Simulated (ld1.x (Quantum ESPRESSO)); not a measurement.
**Scattering properties, RRKJ potential for nickel (Ni)**

| Quantity | Value |
| --- | --- |
| Element | Ni (Z = 28) |
| Generator | ld1.x (Quantum ESPRESSO) 7.5 |
| Type | norm-conserving RRKJ (Kleinman–Bylander form) |
| Functional | BLYP |
| Relativity | scalar-relativistic |
| Frozen core | [Ne] |
| Valence charge | 18 |
| Reference configuration | 3s2 3p6 3d9 4s1 4p0 |
| Partial waves | 3s (bound): rc 0.80 bohr; 3p (bound): rc 1.15 bohr; 3d (bound): rc 0.95 bohr |
| Local potential | the d channel |
| Core correction | a·sin(br)/r model core inside 0.55 bohr |
| rho0 | 0.005 |

Occupied shells without a wave of their own: 4s. They enter only through the test configuration that unscreens the potential, and ld1.x also counts them in the model core charge.

The phase is arctan(r·u′/u) with u = r·R(r), unwrapped; energies in Ry, scanned from -10 to 5 Ry. A pole is an energy at which the radial function vanishes at the test radius. The pseudo phase is shifted by a multiple of π to meet the all-electron one at the reference energy, and phase errors are pseudo minus all-electron; the curves can meet again beyond the range given. Levels narrower than the energy grid can be missing from the lists of poles.

Task: For each channel, where are the poles, and over which energies does the pseudopotential scatter like the atom?

Result:

```csv
channel,radius (bohr),reference energy (Ry),"poles, all-electron","poles, pseudo",unbroken range about the reference energy with phases within 0.05 rad,phase error 1 Ry above the reference energy (rad)
s,1.25,-7.78,-6.33,-6.32,below 3.8,+0.000
p,1.25,-4.88,-3.13,-3.12,the whole range,+0.000
d,1.25,-0.34,1.88,1.91,the whole range,+0.002
```

ld1.x takes every shell without a wave as core, so the model core holds the 4s electrons as well and exchange and correlation see them twice. This cancels in the reference configuration, but the file is broken for other ones, and its errors say nothing about a proper core correction.

Phases in the s channel:

```csv
E (Ry),all-electron,pseudo
-10.00,0.950,0.951
-9.52,0.756,0.756
-9.04,0.340,0.340
-8.56,-0.426,-0.426
-8.08,-1.028,-1.028
-7.60,-1.307,-1.307
-7.12,-1.448,-1.448
-6.64,-1.532,-1.532
-6.16,-1.588,-1.588
-5.68,-1.629,-1.629
-5.20,-1.661,-1.661
-4.72,-1.687,-1.687
-4.24,-1.710,-1.710
-3.76,-1.730,-1.730
-3.28,-1.749,-1.749
-2.80,-1.767,-1.767
-2.32,-1.784,-1.785
-1.84,-1.802,-1.802
-1.36,-1.819,-1.820
-0.88,-1.838,-1.839
-0.40,-1.857,-1.859
0.08,-1.877,-1.880
0.56,-1.899,-1.903
1.04,-1.924,-1.929
1.52,-1.951,-1.959
2.00,-1.981,-1.993
2.48,-2.016,-2.033
2.96,-2.057,-2.082
3.44,-2.105,-2.142
3.92,-2.162,-2.218
4.40,-2.232,-2.318
4.88,-2.317,-2.455
```

Cost: the run behind this took 3.3 s of wall time on one thread (processor not recorded).
